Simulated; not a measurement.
**Nudged elastic band run: CH₃BBrInO**

Input file:

```yaml
crystal:
  periodic: [false, false, false]
  atoms:
    - { symbol: Br, position_ang: [-2.97765, -1.010081, -0.986372] }
    - { symbol: B, position_ang: [-1.2294, -0.481861, -0.373491] }
    - { symbol: O, position_ang: [-0.689699, 0.694552, -0.709815] }
    - { symbol: C, position_ang: [0.646293, 0.938425, -0.157308] }
    - { symbol: In, position_ang: [0.612038, -1.099872, 0.879081] }
    - { symbol: H, position_ang: [1.339943, 1.105637, -0.995752] }
    - { symbol: H, position_ang: [0.603245, 1.853526, 0.453259] }
    - { symbol: H, position_ang: [1.69522, -2.000326, 1.890398] }
basis:
  gaussian: { orbitals: def2-SVP }
hamiltonian:
  xc: b3lyp
neb:
  order_check: false
  images: 7
  f_tol: 0.03
  max_iterations: 41
  final_atoms:
    - { symbol: Br, position_ang: [-2.74353253, -0.00109929, 0.50151685] }
    - { symbol: B, position_ang: [-1.07916522, -0.18348792, -0.52497801] }
    - { symbol: O, position_ang: [-1.13429738, -0.17627729, -1.8639148] }
    - { symbol: C, position_ang: [1.89762347, 1.19860202, 1.52826946] }
    - { symbol: In, position_ang: [0.91054476, -0.42458377, 0.57320036] }
    - { symbol: H, position_ang: [2.73312845, 1.68655012, 0.97352991] }
    - { symbol: H, position_ang: [-2.02809223, -0.08399341, -2.23219202] }
    - { symbol: H, position_ang: [1.44378068, -2.01571046, 1.04456825] }
  initial_path:
    images:
      - { positions_ang: [[-2.97765, -1.010081, -0.986372], [-1.2294, -0.481861, -0.373491], [-0.689699, 0.694552, -0.709815], [0.646293, 0.938425, -0.157308], [0.612038, -1.099872, 0.879081], [1.339943, 1.105637, -0.995752], [0.603245, 1.853526, 0.453259], [1.69522, -2.000326, 1.890398]] }
      - { positions_ang: [[-2.97610376, -0.91662334, -1.00589182], [-1.24275054, -0.44653417, -0.37051036], [-0.64527261, 0.68405563, -0.66411583], [0.67351526, 0.94775358, -0.12809633], [0.6299044, -1.14301739, 0.94042376], [1.36229473, 1.11158322, -0.96858777], [0.41094693, 1.84842657, 0.28702414], [1.78745559, -2.08564408, 1.90975421]] }
      - { positions_ang: [[-2.97455751, -0.82316568, -1.02541164], [-1.25610109, -0.41120734, -0.36752972], [-0.60084622, 0.67355926, -0.61841666], [0.70073751, 0.95708215, -0.09888466], [0.64777081, -1.18616279, 1.00176652], [1.38464645, 1.11752943, -0.94142353], [0.21864886, 1.84332713, 0.12078928], [1.87969118, -2.17096217, 1.92911041]] }
      - { positions_ang: [[-2.97301127, -0.72970802, -1.04493146], [-1.26945163, -0.37588052, -0.36454909], [-0.55641983, 0.66306289, -0.57271749], [0.72795977, 0.96641073, -0.06967299], [0.66563721, -1.22930818, 1.06310928], [1.40699818, 1.12347565, -0.9142593], [0.02635079, 1.8382277, -0.04544558], [1.97192678, -2.25628025, 1.94846662]] }
      - { positions_ang: [[-2.97146502, -0.63625036, -1.06445129], [-1.28280218, -0.34055369, -0.36156845], [-0.51199344, 0.65256651, -0.52701831], [0.75518202, 0.97573931, -0.04046132], [0.68350362, -1.27245357, 1.12445204], [1.4293499, 1.12942187, -0.88709507], [-0.16594727, 1.83312827, -0.21168044], [2.06416237, -2.34159833, 1.96782283]] }
      - { positions_ang: [[-2.9144819, -0.47746259, -0.67295925], [-1.23189294, -0.30128725, -0.40242084], [-0.66756942, 0.44535556, -0.86124244], [1.04079238, 1.03145499, 0.35172138], [0.7402639, -1.06048612, 0.98663912], [1.75529454, 1.26870393, -0.42193882], [-0.63148351, 1.35384785, -0.71680833], [1.90906695, -2.26012637, 1.73700918]] }
      - { positions_ang: [[-2.85749878, -0.31867483, -0.28146722], [-1.1809837, -0.26202081, -0.44327323], [-0.82314541, 0.23814461, -1.19546656], [1.32640275, 1.08717067, 0.74390407], [0.79702419, -0.84851867, 0.8488262], [2.08123918, 1.407986, 0.04321742], [-1.09701975, 0.87456743, -1.22193623], [1.75397152, -2.1786544, 1.50619554]] }
      - { positions_ang: [[-2.80051565, -0.15988706, 0.11002482], [-1.13007446, -0.22275437, -0.48412562], [-0.97872139, 0.03093366, -1.52969068], [1.61201311, 1.14288635, 1.13608677], [0.85378447, -0.63655122, 0.71101328], [2.40718381, 1.54726806, 0.50837367], [-1.56255599, 0.39528701, -1.72706412], [1.5988761, -2.09718243, 1.27538189]] }
      - { positions_ang: [[-2.74353253, -0.00109929, 0.50151685], [-1.07916522, -0.18348792, -0.52497801], [-1.13429738, -0.17627729, -1.8639148], [1.89762347, 1.19860202, 1.52826946], [0.91054476, -0.42458377, 0.57320036], [2.73312845, 1.68655012, 0.97352991], [-2.02809223, -0.08399341, -2.23219202], [1.44378068, -2.01571046, 1.04456825]] }
```

Launched with:

```bash
$ dft run input.yaml --threads 2 --pin off --max-ram 3072MiB --backend cpu --events-out ev --progress --plain --runs-dir out
```

Output, in part (warnings, iteration lines):

```
NEB end point (image 0): max|allowed force component| = 1.235e-2 eV/Å (the criterion of neb.relax_end_points is 1.000e-2)
NEB end point (image 8): max|allowed force component| = 1.658e-2 eV/Å (the criterion of neb.relax_end_points is 1.000e-2)
NEB iter   1: max|band force component| = 4.301e1 eV/Å  barrier→ = 17.0251 eV  barrier← = 13.9528 eV  Δτ_max = 0.1975 Å  (270 SCF iters)
NEB iter   2: max|band force component| = 8.145e0 eV/Å  barrier→ = 5.4589 eV  barrier← = 2.3866 eV  Δτ_max = 0.2000 Å  (251 SCF iters)
NEB iter   3: max|band force component| = 4.677e0 eV/Å  barrier→ = 4.1224 eV  barrier← = 1.0501 eV  Δτ_max = 0.1970 Å  (233 SCF iters)
NEB iter   4: max|band force component| = 1.987e0 eV/Å  barrier→ = 4.4247 eV  barrier← = 1.3524 eV  Δτ_max = 0.2000 Å  (248 SCF iters)
NEB iter   5: max|band force component| = 3.039e0 eV/Å  barrier→ = 4.3075 eV  barrier← = 1.2352 eV  Δτ_max = 0.1009 Å  (238 SCF iters)
NEB iter   6: max|band force component| = 1.453e0 eV/Å  barrier→ = 4.0709 eV  barrier← = 0.9986 eV  Δτ_max = 0.2000 Å  (233 SCF iters)
NEB iter   7: max|band force component| = 5.838e0 eV/Å  barrier→ = 4.3921 eV  barrier← = 1.3199 eV  Δτ_max = 0.1006 Å  (251 SCF iters)
NEB iter   8: max|band force component| = 1.563e0 eV/Å  barrier→ = 3.9566 eV  barrier← = 0.8843 eV  Δτ_max = 0.2000 Å  (235 SCF iters)
NEB iter   9: max|band force component| = 1.042e0 eV/Å  barrier→ = 3.9914 eV  barrier← = 0.9191 eV  Δτ_max = 0.1981 Å  (248 SCF iters)
NEB iter  10: max|band force component| = 2.414e0 eV/Å  barrier→ = 4.0804 eV  barrier← = 1.0081 eV  Δτ_max = 0.1010 Å  (248 SCF iters)
NEB iter  11: max|band force component| = 2.614e0 eV/Å  barrier→ = 3.9043 eV  barrier← = 0.8320 eV  Δτ_max = 0.0997 Å  (234 SCF iters)
NEB iter  12: max|band force component| = 2.799e0 eV/Å  barrier→ = 3.6396 eV  barrier← = 0.5673 eV  Δτ_max = 0.2000 Å  (232 SCF iters)
NEB iter  13: max|band force component| = 1.945e0 eV/Å  barrier→ = 3.2471 eV  barrier← = 0.1748 eV  Δτ_max = 0.2000 Å  (245 SCF iters)
NEB iter  14: max|band force component| = 5.810e0 eV/Å  barrier→ = 3.1054 eV  barrier← = 0.0331 eV  Δτ_max = 0.1004 Å  (253 SCF iters)
NEB iter  15: max|band force component| = 3.124e0 eV/Å  barrier→ = 3.1030 eV  barrier← = 0.0307 eV  Δτ_max = 0.1994 Å  (239 SCF iters)
NEB iter  16: max|band force component| = 3.031e0 eV/Å  barrier→ = 3.1051 eV  barrier← = 0.0328 eV  Δτ_max = 0.1004 Å  (234 SCF iters)
NEB iter  17: max|band force component| = 2.247e0 eV/Å  barrier→ = 3.1060 eV  barrier← = 0.0337 eV  Δτ_max = 0.1023 Å  (229 SCF iters)
NEB iter  18: max|band force component| = 1.830e0 eV/Å  barrier→ = 3.1068 eV  barrier← = 0.0345 eV  Δτ_max = 0.1031 Å  (227 SCF iters)
NEB iter  19: max|band force component| = 1.330e0 eV/Å  barrier→ = 3.1086 eV  barrier← = 0.0363 eV  Δτ_max = 0.1027 Å  (225 SCF iters)
NEB iter  20: max|band force component| = 8.019e-1 eV/Å  barrier→ = 3.1056 eV  barrier← = 0.0333 eV  Δτ_max = 0.1020 Å  (227 SCF iters)
NEB iter  21: max|band force component| = 7.282e-1 eV/Å  barrier→ = 3.1040 eV  barrier← = 0.0318 eV  Δτ_max = 0.0996 Å  (227 SCF iters)
NEB iter  22: max|band force component| = 8.432e-1 eV/Å  barrier→ = 3.1040 eV  barrier← = 0.0317 eV  Δτ_max = 0.0499 Å  (225 SCF iters)
NEB iter  23: max|band force component| = 7.609e-1 eV/Å  barrier→ = 3.1040 eV  barrier← = 0.0317 eV  Δτ_max = 0.0251 Å  (211 SCF iters)
NEB iter  24: max|band force component| = 7.082e-1 eV/Å  barrier→ = 3.1041 eV  barrier← = 0.0318 eV  Δτ_max = 0.0504 Å  (222 SCF iters)
NEB iter  25: max|band force component| = 8.189e-1 eV/Å  barrier→ = 3.1044 eV  barrier← = 0.0321 eV  Δτ_max = 0.1010 Å  (222 SCF iters)
NEB iter  26: max|band force component| = 8.723e-1 eV/Å  barrier→ = 3.1053 eV  barrier← = 0.0330 eV  Δτ_max = 0.0501 Å  (224 SCF iters)
NEB iter  27: max|band force component| = 1.152e0 eV/Å  barrier→ = 3.1058 eV  barrier← = 0.0335 eV  Δτ_max = 0.0500 Å  (226 SCF iters)
NEB iter  28: max|band force component| = 1.397e0 eV/Å  barrier→ = 3.1060 eV  barrier← = 0.0337 eV  Δτ_max = 0.1000 Å  (218 SCF iters)
NEB iter  29: max|band force component| = 1.758e0 eV/Å  barrier→ = 3.1070 eV  barrier← = 0.0347 eV  Δτ_max = 0.0500 Å  (226 SCF iters)
NEB iter  30: max|band force component| = 1.807e0 eV/Å  barrier→ = 3.1073 eV  barrier← = 0.0350 eV  Δτ_max = 0.0500 Å  (222 SCF iters)
NEB iter  31: max|band force component| = 1.906e0 eV/Å  barrier→ = 3.1078 eV  barrier← = 0.0355 eV  Δτ_max = 0.1000 Å  (223 SCF iters)
NEB iter  32: max|band force component| = 2.213e0 eV/Å  barrier→ = 3.1086 eV  barrier← = 0.0363 eV  Δτ_max = 0.2000 Å  (225 SCF iters)
NEB iter  33: max|band force component| = 1.436e0 eV/Å  barrier→ = 3.1106 eV  barrier← = 0.0383 eV  Δτ_max = 0.1002 Å  (229 SCF iters)
NEB iter  34: max|band force component| = 1.437e0 eV/Å  barrier→ = 3.1119 eV  barrier← = 0.0396 eV  Δτ_max = 0.1006 Å  (219 SCF iters)
NEB iter  35: max|band force component| = 1.032e0 eV/Å  barrier→ = 3.1134 eV  barrier← = 0.0411 eV  Δτ_max = 0.0999 Å  (223 SCF iters)
NEB iter  36: max|band force component| = 8.172e-1 eV/Å  barrier→ = 3.1148 eV  barrier← = 0.0425 eV  Δτ_max = 0.1002 Å  (220 SCF iters)
NEB iter  37: max|band force component| = 5.520e-1 eV/Å  barrier→ = 3.1151 eV  barrier← = 0.0428 eV  Δτ_max = 0.1013 Å  (219 SCF iters)
NEB iter  38: max|band force component| = 5.214e-1 eV/Å  barrier→ = 3.1162 eV  barrier← = 0.0439 eV  Δτ_max = 0.1011 Å  (220 SCF iters)
NEB iter  39: max|band force component| = 9.332e-1 eV/Å  barrier→ = 3.1170 eV  barrier← = 0.0447 eV  Δτ_max = 0.0505 Å  (222 SCF iters)
NEB iter  40: max|band force component| = 9.075e-1 eV/Å  barrier→ = 3.1174 eV  barrier← = 0.0451 eV  Δτ_max = 0.1011 Å  (216 SCF iters)
NEB iter  41: max|band force component| = 7.566e-1 eV/Å  barrier→ = 3.1182 eV  barrier← = 0.0460 eV  Δτ_max = 0.0998 Å  (222 SCF iters)
Error: NEB band did not converge after 41 iterations: max|band force component| = 7.57e-1 eV/Å (threshold 3.0e-2); raise `neb.max_iterations` in a new run, which can start from the last band evaluated (`neb.initial_path`, with `crystal.atoms` and `neb.final_atoms` set to its first and last images), …
```

The run ended unconverged. The band didn't meet its force threshold, so its energies are provisional: the largest band force was still 0.76 eV/Å, and over the last iterations the top stayed at 3.12 eV. Neighbouring images lie up to 2.3 Å apart, so the band is torn or far too coarse. Inner images lie below an end point, which means an intermediate or an end that isn't the lowest structure nearby. The orbitals stay closed-shell, which can raise the energy where a bond breaks towards radicals; this wasn't checked here.

Final band (atoms are numbered from 1 in the order of the input):

```tsv
image	path coordinate (Å)	energy (eV)	O3–C4 (Å)	C4–H7 (Å)	O3–H7 (Å)
0	0.00	0.00	1.47	1.10	2.09
1	2.14	0.46	1.43	1.09	2.17
2	4.33	-2.40	2.71	1.10	3.30
3	6.59	-2.45	2.71	1.10	3.08
4	8.84	0.11	2.42	2.18	1.02
5	10.88	-0.81	2.57	3.39	0.96
6	12.92	1.35	2.83	3.69	0.97
7	14.96	3.12	4.14	5.08	0.97
8	17.00	3.07	4.75	5.59	0.97
```

Run time: 21 min on 2 threads of Arm Neoverse V1, with other jobs on the host, peak memory 0.34 GiB.
